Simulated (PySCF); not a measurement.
**How methods differ on the ionisation energy of Cm⁺**

Cm⁺ [Rn] 5f7 7s2 (8S) → Cm²⁺ [Rn] 5f8 (7F), as a difference of total energies. Computed with PySCF 2.14 in cc-pVDZ-X2C (9s8p6d4f1g, 100 functions), with the spin-free X2C one-electron Hamiltonian (Gaussian nucleus). Correlated levels: valence: [Xe] 4f14 5d10 frozen; valence and next inner shell: [Kr] 4d10 4f14 frozen. The calculations carry no spin-orbit coupling.

| method | ionisation energy (eV) |
| --- | --- |
| UHF | 13.455 |
| LDA | 12.198 |
| PBE | 11.854 |
| PBE0 | 12.148 |
| r2SCAN | 11.548 |
| MP2 (valence) | 12.931 |
| SCS-MP2 (valence) | 12.723 |
| MP2 (valence and next inner shell) | 13.017 |
| SCS-MP2 (valence and next inner shell) | 12.909 |

Problem. How much does correlation contribute at MP2 (valence and next inner shell)?

Solution. 13.017 − (13.455) = -0.438 eV, measured against UHF.

A first-order spin-orbit estimate (lowest level to lowest level, LS coupling) adds -0.590 eV.

Errors of the correlated levels include the incompleteness of this basis and the frozen core.

For comparison: 12.4 ± 0.4 eV (semi-empirical (NIST evaluation); NIST Atomic Spectra Database, ionization energies).
